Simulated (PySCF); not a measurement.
Stepwise substitution at one centre (Ga OCH3-C2H5). Gas-phase values, no solvent. One relaxed conformer stands for each flexible species; it need not be the lowest. Strings in code marks are SMILES.

Method: PBE0-D3(BJ)/def2-TZVP // PBE0-D3(BJ)/def2-SVP in PySCF. Delta-SCF ions had no search for a lower state. Excitations are Tamm–Dancoff values on a coarser integration grid. The basis has no diffuse functions, so Rydberg states are missing or too high.

```csv
species,HOMO (eV),S1 excitation (TDA) (eV),vertical ionisation energy (Delta-SCF) (eV),S1 oscillator strength
0 of 3 OCH3 replaced by C2H5 (`C[O][Ga]([O]C)[O]C`),?,5.60,9.60,0.000
1 of 3 OCH3 replaced by C2H5,-7.36,5.96,–,0.000
2 of 3 OCH3 replaced by C2H5 (`C[CH2][Ga]([CH2]C)[O]C`),?,5.25,?,0.000
3 of 3 OCH3 replaced by C2H5 (`C[CH2][Ga]([CH2]C)[CH2]C`),-6.84,4.88,8.57,0.000
```

Question: Fill in the missing entries.

Answer: 
- 0 of 3 OCH3 replaced by C2H5 (`C[O][Ga]([O]C)[O]C`), HOMO (eV): -7.80
- 2 of 3 OCH3 replaced by C2H5 (`C[CH2][Ga]([CH2]C)[O]C`), HOMO (eV): -6.95
- 2 of 3 OCH3 replaced by C2H5 (`C[CH2][Ga]([CH2]C)[O]C`), vertical ionisation energy (Delta-SCF) (eV): 8.67
